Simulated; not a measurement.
Values are calculated unless marked as measured or tabulated.
All-electron atom: U4+ in [Xe] 4f14 5d9 5f3 6s2 6p6 (not the ground configuration). Code: a radial shooting solver on a logarithmic mesh with Libxc functionals. Model: scalar-relativistic Kohn-Sham, BLYP, spin-polarised, spherical densities, finite nucleus; open shells are filled with parallel spins first (spin-orbit coupling, left out, can overturn this in heavy ions); Fermi nuclear charge, rms radius 5.8571 fm.

Normalised radial functions P(r) = r R(r), r in bohr:

```
   r/bohr * 5d up, o 5d down, + 5f down (the largest magnitude, 1.25, reaches the edge; | marks zero, & curves that meet)
 0.001749                             &
 0.002716                             &
 0.004217                             &
 0.006548                             &
  0.01009                             &
  0.01566                             +&
  0.02432                             + &
  0.03776                             +    &
  0.05862                             |+      *o
   0.0903                             |  +      *o
   0.1402                             |  &   +
   0.2177                 &           |         +
    0.338                  &          |      +
   0.5249                       +     |            &
   0.8085           +                 |                          &
    1.255          +                  |              &
    1.949                  +          |  &
    3.026                         +   &
    4.699                             &
```

5d up: eigenvalue -140.98 eV, 2 radial nodes at r = 0.156, 0.427 bohr, <r> = 0.875 bohr, 90 % of the charge inside 1.27 bohr. 5d down: eigenvalue -138.26 eV, 2 radial nodes at r = 0.156, 0.426 bohr, <r> = 0.874 bohr, 90 % of the charge inside 1.27 bohr. 5f down (empty): eigenvalue -39.761 eV, 1 radial node at r = 0.436 bohr, <r> = 1.31 bohr, 90 % of the charge inside 2.06 bohr.

Cost: the calculation behind this took 0.25 s of wall time on one thread (processor not recorded).
